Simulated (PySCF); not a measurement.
Trends in electronic spectra. Theory: TDDFT CAM-B3LYP/def2-SVPD, vertical, gas phase, core orbitals frozen in the response in PySCF. Geometries: PBE0-D3(BJ)/def2-SVP; one conformer of each isolated species. Triplets are in the Tamm–Dancoff approximation. Relativistic effects are left out although some hold elements past zinc.

Task: Rank by computed lowest singlet excitation energy, lowest first.
A. `[GeH2]([C](F)(F)F)[c]1sccc1`
B. `[AlH2][C]1=CC=CO1`
C. `COCO[SiH3]`
D. `[H]/N=C\[SiH2]F`

Result: B (4.16 eV), D (4.28 eV), A (5.54 eV), C (7.54 eV).

```json
{"SMILES": "[AlH2][c]1ccco1", "S1 (eV)": "4.16", "α (au)": "75.6", "gap (eV)": "7.10", "T1 (eV)": "–", "f (S1)": "0.000", "S1 mainly": "H→L (94%)"}
{"SMILES": "[H]/N=C\\[SiH2]F", "S1 (eV)": "4.28", "α (au)": "45.9", "gap (eV)": "8.77", "T1 (eV)": "3.44", "f (S1)": "0.000", "S1 mainly": "H→L (98%)"}
{"SMILES": "F[C](F)(F)[GeH2][c]1cccs1", "S1 (eV)": "5.54", "α (au)": "106.5", "gap (eV)": "8.45", "T1 (eV)": "3.68", "f (S1)": "0.174", "S1 mainly": "H→L (84%)"}
{"SMILES": "COCO[SiH3]", "S1 (eV)": "7.54", "α (au)": "61.1", "gap (eV)": "10.80", "T1 (eV)": "–", "f (S1)": "0.001", "S1 mainly": "H-1→L (34%)"}
```

H and L stand for HOMO and LUMO; a dash means that no computed state gives the value.

- `[AlH2][c]1ccco1`: Löwdin shares by element: HOMO carbon 82% (atoms not listed hold the other 19%); LUMO aluminium 62%, hydrogen 19% or more, carbon 9% or more.
- `[H]/N=C\[SiH2]F`: Löwdin shares by element: HOMO nitrogen 50%, carbon 21%, silicon 10%, hydrogen 8% or more; LUMO carbon 36%, nitrogen 34%, silicon 15%, hydrogen 5% or more.
- `F[C](F)(F)[GeH2][c]1cccs1`: Löwdin shares by element: HOMO carbon 82% or more (atoms not listed hold the other 18%); LUMO carbon 52% or more, sulfur 20% (atoms not listed hold the other 28%).
- `COCO[SiH3]`: Löwdin shares by element: HOMO oxygen 66%, carbon 11% or more, hydrogen 5% or more (atoms not listed hold the other 18%); LUMO silicon 27%, carbon 22%, oxygen 9% or more (atoms not listed hold the other 42%).

Time and hardware: 4 timed runs behind this (TDDFT CAM-B3LYP/def2-SVPD; inputs of 8 to 15 atoms) needed 24 s to 15 min of wall time each, on one thread of various Arm Neoverse and Intel Xeon processors (where recorded). Some hosts were shared, so the times are rough.
